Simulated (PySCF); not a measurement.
**Po⁶⁰⁺: ionisation energy**

Po⁶⁰⁺ [Ar] 3d6 (5D) → Po⁶¹⁺ [Ar] 3d5 (6S), as a difference of total energies. Computed with PySCF 2.14 in an uncontracted even-tempered set (17 s from 17 bohr⁻², ratio 2.5; 13 p from 22 bohr⁻², ratio 2.5; 7 d from 22 bohr⁻², ratio 2.5; 4 f from 83 bohr⁻², ratio 2.7; 3 g from 120 bohr⁻², ratio 2.7), with the spin-free X2C one-electron Hamiltonian (Gaussian nucleus). Correlated levels: outer shells: [Ne] frozen; virtual orbitals above 40 to 60 times the deepest correlated orbital energy dropped. The calculations carry no spin-orbit coupling.

```csv
method,ionisation energy (eV)
UHF,6437.5
LDA,6438.8
PBE,6440.7
PBE0,6440.5
r2SCAN,6441.2
PW91,6441.8
MN15,6435.3
MP2 (outer shells),6438.8
SCS-MP2 (outer shells),6439.0
```

Spin-orbit coupling is strong in these open shells (close to jj coupling). The scalar numbers leave it out and a first-order estimate fails, so it can dominate the gap to the real levels.

Breit and QED terms and the two-electron picture change are absent.

For comparison: 6405 ± 10 eV (theoretical estimate listed by NIST; NIST Atomic Spectra Database, ionization energies).
